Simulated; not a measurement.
Reaction (formal exchange of groups at the Si–Cl bond): `F[SiH](Cl)S[SiH2]Cl` + `F/C=C/Br` → `F[SiH2]S[SiH2]Cl` + `F/C=C(/Cl)Br`

Calculated with an electronic-structure code (gas phase, PBE0-D4/def2-TZVP geometries, no zero-point term in ΔE). CBS: MP2 limit from def2 TZ/QZ plus the TZ coupled-cluster correction, frozen cores. Double bonds are as drawn, so ΔE can hold a change between cis and trans. DFT in def2-TZVPP. For Br outer-core shells are correlated without core-valence functions, which leaves a few kJ/mol of doubt a bond. Scalar relativity is left out up to krypton. Each species was taken in one conformer, which may not be the lowest.

Problem. Is it downhill or uphill in electronic energy at CCSD(T)/CBS, and by how much? (Estimate.)

Solution. The program gave: Uphill: ΔE = +41.9 kcal/mol.

Problem. What do these levels give: r2SCAN-D4, ωB97M-V, B2PLYP, SCS-MP2/def2-TZVPP, MP2/CBS(def2), CCSD/CBS(def2)? (Estimate.)

Solution. The calculation gave: r2SCAN-D4 41.5, ωB97M-V 42.3, B2PLYP 41.4, SCS-MP2/def2-TZVPP 41.1, MP2/CBS(def2) 42.2, CCSD/CBS(def2) 42.7 kcal/mol.

Largest T1 diagnostic among the species: 0.011.

The D4 term adds +0.7 kcal/mol with B3LYP and +0.5 kcal/mol with PBE0; it sums over pairs of atoms, weighted by their polarisabilities, and B3LYP, whose exchange is more repulsive, gets the larger term. In def2-TZVPP, CCSD(T) changes the Hartree–Fock value by −3.8 kcal/mol (the triples alone add −0.8 kcal/mol) and MP2 changes it by −3.5 kcal/mol. From PBE to PBE0 (25 % exact exchange), in def2-TZVPP and without D4, ΔE moves by +1.9 kcal/mol.

B3LYP here is the variant with VWN-RPA as its local correlation; programs differ in this.

Wall-clock times of runs on species here (6 to 9 atoms): PBE0-D4/def2-TZVPP single point (4 runs), 1.3 to 7 s each on 2 to 4 threads, plus one NVIDIA H100 GPU for one of the runs; PBE0-D4/def2-TZVP vibrational analysis (2 runs), 30 to 92 s each on 2 to 4 threads. They ran on various AMD EPYC, Arm Neoverse and Intel Xeon processors. The hosts and some GPUs were shared, and the program was a development build.
